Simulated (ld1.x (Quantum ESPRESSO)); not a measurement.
Rh (Z = 45) PAW: all-electron and pseudo phase curves

- Element: Rh (Z = 45)
- Generator: ld1.x (Quantum ESPRESSO) 7.5
- Type: PAW
- Functional: PBE
- Relativity: fully relativistic
- Frozen core: [Kr]
- Valence charge: 9
- Reference configuration: 4d8 5s0.5 5p0.5
- Partial waves: 5s (bound): rcut 2.15, rcutus 2.35 bohr; 5s channel at 1.2 Ry: rcut 2.15, rcutus 2.35 bohr; 5p (bound): rcut 2.35, rcutus 2.55 bohr; 5p channel at 3.5 Ry: rcut 2.35, rcutus 2.55 bohr; 4d (bound): rcut 1.40, rcutus 1.55 bohr; 4d channel at 0.25 Ry: rcut 1.40, rcutus 1.55 bohr
- Local potential: all-electron potential smoothed inside 2.10 bohr (lloc = -1)
- Core correction: a·sin(br)/r model core, default radius (core density twice the valence density)
- Augmentation charge: PSQ, inside the norm-conserving radii

Open shells are filled in proportion to 2j + 1 (rel_dist='average').

The phase is arctan(r·u′/u) with u = r·R(r), unwrapped; energies in Ry, scanned from -3 to 5 Ry. A pole is an energy at which the radial function vanishes at the test radius. The pseudo phase is shifted by a multiple of π to meet the all-electron one at the reference energy, and phase errors are pseudo minus all-electron; the curves can meet again beyond the range given. Levels narrower than the energy grid can be missing from the lists of poles.

Problem. For each channel, where are the poles, and over which energies does the pseudopotential scatter like the atom?

Solution.

```csv
channel,radius (bohr),reference energy (Ry),"poles, all-electron","poles, pseudo",unbroken range about the reference energy with phases within 0.05 rad,phase error 1 Ry above the reference energy (rad)
s,2.75,-0.36,1.60,1.60,below 4.9,+0.001
p1/2,2.75,-0.10,2.63,2.62,below 4.8,-0.005
p3/2,2.75,-0.09,2.80,"2.78, 4.54",below 4.3,-0.008
d3/2,2.75,-0.52,"-0.29, 4.87","-0.29, 4.87",the whole range,-0.000
d5/2,2.75,-0.49,"-0.25, 4.91","-0.25, 4.92",the whole range,+0.000
```

The ghost test of this file was not conclusive.

Phases in the p1/2 channel:

| E (Ry) | all-electron | pseudo |
| --- | --- | --- |
| -3.00 | 1.354 | 1.346 |
| -2.52 | 1.328 | 1.323 |
| -2.04 | 1.295 | 1.291 |
| -1.56 | 1.248 | 1.245 |
| -1.08 | 1.172 | 1.170 |
| -0.60 | 1.031 | 1.030 |
| -0.12 | 0.683 | 0.683 |
| 0.36 | -0.269 | -0.273 |
| 0.84 | -1.060 | -1.064 |
| 1.32 | -1.334 | -1.338 |
| 1.80 | -1.458 | -1.461 |
| 2.28 | -1.531 | -1.533 |
| 2.76 | -1.583 | -1.584 |
| 3.24 | -1.627 | -1.627 |
| 3.72 | -1.669 | -1.669 |
| 4.20 | -1.716 | -1.719 |
| 4.68 | -1.777 | -1.803 |

Cost: the run behind this took 2 s (wall time) on one thread (processor not recorded).
